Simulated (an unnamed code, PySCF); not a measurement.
Pair of molecules: HF (SMILES F) (first 2 atoms) with C3H6O (SMILES CC(C)=O); geometry from B3LYP-D3(BJ)/def2-TZVP.
(charge 0, multiplicity 1):
```csv
atom,x (Å),y (Å),z (Å)
F,0.5477,-0.2664,0.3699
H,-0.0277,-0.2993,1.1296
C,1.3221,0.0352,3.5542
C,-0.1622,-0.2076,3.5815
C,-0.8264,-0.2789,4.9288
O,-0.8164,-0.3404,2.5616
H,1.5133,1.0649,3.8705
H,1.8285,-0.6143,4.2708
H,1.7240,-0.1113,2.5548
H,-1.9077,-0.2961,4.8191
H,-0.4988,-1.1887,5.4398
H,-0.5201,0.5624,5.5539
```

Interaction energies are E(AB) − E(A) − E(B) at the monomers' geometry in the complex; basis-set methods are counterpoise corrected.

Correlated levels freeze the cores. CBS: X⁻³ extrapolation of the correlation energy, Hartree–Fock from the larger set.

Run with the unnamed code with Gaussian orbitals; PySCF for the dispersion terms. Each number belongs to the level named beside it.

PBE/def2-TZVPPD gives -506.5 meV for the interaction energy.

Problem. Where do these levels fall relative to PBE: PBE-D3(BJ)/def2-TZVPPD, r2SCAN/def2-TZVPPD, PBE0/def2-TZVPPD, wB97M-V/def2-TZVPPD, B2PLYP/def2-TZVPPD, MP2/CBS(aug-cc-pVDZ, aug-cc-pVTZ), MP2/CBS(aug-cc-pVDZ, aug-cc-pVTZ) + ΔCCSD(T)/aug-cc-pVDZ.

Solution. PBE-D3(BJ)/def2-TZVPPD -34.4; r2SCAN/def2-TZVPPD -38.5; PBE0/def2-TZVPPD -12.2; wB97M-V/def2-TZVPPD -9.7; B2PLYP/def2-TZVPPD 24.6; MP2/CBS(aug-cc-pVDZ, aug-cc-pVTZ) 28.2; MP2/CBS(aug-cc-pVDZ, aug-cc-pVTZ) + ΔCCSD(T)/aug-cc-pVDZ 25.5 meV. 3 of 7 lie above PBE; the widest gap is to r2SCAN/def2-TZVPPD.
